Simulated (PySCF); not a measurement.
C5H6O2. Atoms are numbered in the order given.

```xyz
13

C     -0.7596    -2.7089     0.0000
C     -0.0676    -1.7190     0.0000
C      0.8078    -0.5314     0.0000
O      0.5248     0.4029     1.0282
C      0.2618     1.3564     0.0000
C     -1.1459     1.8926     0.0000
O      0.5248     0.4029    -1.0282
H     -1.3829    -3.5868     0.0000
H      1.8687    -0.8505     0.0000
H      1.0149     2.1695     0.0000
H     -1.3080     2.5130    -0.8947
H     -1.3080     2.5130     0.8947
H     -1.8610     1.0575     0.0000
```

Geometry: ωB97X-D3(BJ)/def2-SVP. The structure was generated by enumeration; whether it is a known compound was not checked.

The numbers are results of PBE/def2-TZVP in PySCF, not measurements.

The molecule is in vacuum.

Computed frontier levels, gap, dipole moment and polarisability:
- highest occupied level = -6.05 eV
- lowest empty level = -1.24 eV
- orbital gap = 4.81 eV
- dipole moment = 0.53 D
- quadrupole, principal values (traceless, Buckingham form, about the centre of nuclear charge) = -10.63, 0.43, 10.19 D·Å
- mean static polarisability = 64.8 bohr³ (9.60 Å³)
- polarisability, principal values = 47.1, 58.7, 88.6 bohr³
